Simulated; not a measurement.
Reactions of C₃H₈Mg, SMILES `C[CH2][Mg][CH3]`.

Program: an electronic-structure code. Geometries: PBE0-D4/def2-TZVP. ΔE: electronic, gas phase. CBS: MP2 limit from def2 TZ/QZ plus the TZ coupled-cluster correction, frozen cores. This one scheme is used for every species. Functionals use def2-TZVPP. def2 core potentials past Kr. For In, Mg, Sn outer-core shells are correlated without core-valence functions, which leaves a few kJ/mol of doubt a bond. One conformer a species, not always the lowest.

```tsv
reaction	CCSD(T)/CBS(def2) (eV)
`C[CH2][Mg][CH3]` + H₂O → `[CH3][Mg][OH]` + `CC`	?
`C[CH2][Mg][CH3]` + `[F][InH][F]` → `[CH3][Mg][F]` + `C[CH2][InH][F]`	?
`C[CH2][Mg][CH3]` + H–F → `C[CH2][Mg][F]` + CH₄	-2.10
`C[CH2][Mg][CH3]` + `ClBCl` → `[CH3][MgH]` + `CCB(Cl)Cl`	-0.38
`C[CH2][Mg][CH3]` + `CC(C)CCCl` → `[CH3][Mg][Cl]` + `CCCCC(C)C`	?
`C[CH2][Mg][CH3]` + `CSC` → `CCCSC` + `[CH3][MgH]`	0.07
`C[CH2][Mg][CH3]` + `COC(C)Cl` → `C[CH2][Mg][O]C` + `CC(C)Cl`	-1.56
`C[CH2][Mg][CH3]` + `[CH3][Sn-]1[O]C(C(F)(F)F)=CC(C(F)(F)F)=[O+]1` → `[CH3][Mg-]1[O]C(C(F)(F)F)=CC(C(F)(F)F)=[O+]1` + `C[CH2][Sn][CH3]`	-1.10
`C[CH2][Mg][CH3]` + `O[SiH2][SiH](O)F` → `C[CH2][Mg][OH]` + `C[SiH2][SiH](O)F`	-0.60
`C[CH2][Mg][CH3]` + `C[N](C)[MgH]` → `[CH3][Mg][N](C)C` + `C[CH2][MgH]`	0.01
```

Fill in the missing values. (An estimate is asked.)

The program gave: `C[CH2][Mg][CH3]` + H₂O → `[CH3][Mg][OH]` + `CC`: -1.64 eV; `C[CH2][Mg][CH3]` + `[F][InH][F]` → `[CH3][Mg][F]` + `C[CH2][InH][F]`: -1.48 eV; `C[CH2][Mg][CH3]` + `CC(C)CCCl` → `[CH3][Mg][Cl]` + `CCCCC(C)C`: -2.68 eV.

Largest T1 diagnostic: 0.017, for `[F][InH][F]`.

Wall times of runs on species here (2 to 23 atoms): PBE0-D4/def2-TZVPP single point (30 runs), 0.15 to 16 s each on 2 to 11 threads, plus one NVIDIA H100 GPU for 4 of the runs; PBE0-D4/def2-TZVP vibrational analysis (26 runs), 0.8 s to 4.7 min each on 2 to 4 threads. They ran on various AMD EPYC, Arm Neoverse and Intel Xeon processors (where recorded). Some hosts and some GPUs were shared, and the program was a development build.
